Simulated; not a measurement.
Cost and result for the atomization energy of CH7NOSSi, SMILES `CO[SiH](N)S` (12 atoms, 11 bonds).

```xyz
12

C     1.2873    1.1094   -1.2027
O     1.0483    0.1223   -0.2250
Si   -0.4174   -0.1398    0.4585
N    -0.3807   -1.2869    1.7069
S    -1.6600   -0.8570   -1.1265
H     0.9002    2.0872   -0.8927
H     0.8261    0.8421   -2.1592
H     2.3658    1.1932   -1.3463
H    -0.9250    1.1346    1.0271
H    -0.0348   -1.0420    2.6208
H    -0.2465   -2.2634    1.5005
H    -2.7634   -0.8995   -0.3617
```

Charge 0, multiplicity 1. All single points use the PBE0-D4/def2-TZVP geometry. It is one conformer, not always the lowest. Program: an electronic-structure code. All runs use 4 threads of an AMD EPYC 9R45 on a shared host. Times are those of one run each, without the atoms' runs, and a repeat can differ threefold. Electronic energies, without spin–orbit coupling; frozen cores. CCSD(T)/CBS adds CCSD(T) − MP2 in def2-TZVPP to the MP2 limit, and its time is that of the two runs behind it. T1 = 0.011. B3LYP takes the VWN-RPA correlation (the form of Gaussian; ORCA's B3LYP/G).

CCSD(T)/CBS is a level of theory with its own doubt, some kJ/mol a heavy atom from the limit and from the frozen cores, so smaller differences don't rank the functionals.

```tsv
level	functions	wall time	atomization (kcal/mol)	difference from CCSD(T)/CBS	per bond
LDA (SPW92)/def2-TZVPP	275	0.65 s	1175.4	143.9	13.1
PBE-D4/def2-TZVPP (with forces)	275	1.2 s	1042.6	11.1	1.0
BHLYP-D4/def2-TZVPP	275	1.4 s	999.9	-31.6	-2.9
r2SCAN-D4/def2-TZVPP (with forces)	275	1.7 s	1028.6	-2.9	-0.3
CCSD(T)/def2-SVP	113	1.9 s	951.0	-80.5	-7.3
r2SCANh-D4/def2-TZVPP	275	1.9 s	1022.0	-9.5	-0.9
B3LYP-D4/def2-TZVPP (with forces)	275	2 s	1028.9	-2.6	-0.2
PBE-QIDH/def2-TZVPP	275	2.3 s	1017.1	-14.4	-1.3
B97M-V/def2-TZVPP	275	2.9 s	1032.2	0.7	0.1
ωB97X-V/def2-TZVPP	275	3 s	1034.9	3.4	0.3
MP2/def2-QZVPP	521	8.5 s	1032.5	1.0	0.1
CCSD(T)/def2-TZVPP	275	59 s	999.7	-31.8	-2.9
CCSD(T)/CBS(def2)	–	67 s	1031.5	0.0	0.0
```

In def2-TZVPP, CCSD(T) changes the Hartree–Fock value by +268.3 kcal/mol (the triples alone add +14.9 kcal/mol) and MP2 changes it by +282.1 kcal/mol; breaking electron pairs costs correlation energy, which Hartree–Fock lacks. From BLYP to BHLYP (50 % exact exchange), in def2-TZVPP and without D4, the atomization energy moves by −21.2 kcal/mol: exact exchange takes away binding that semilocal exchange gives to molecules. The D4 term adds +10.4 kcal/mol with B3LYP and +5.5 kcal/mol with PBE0; it sums over pairs of atoms, weighted by their polarisabilities, and B3LYP, whose exchange is more repulsive, gets the larger term.
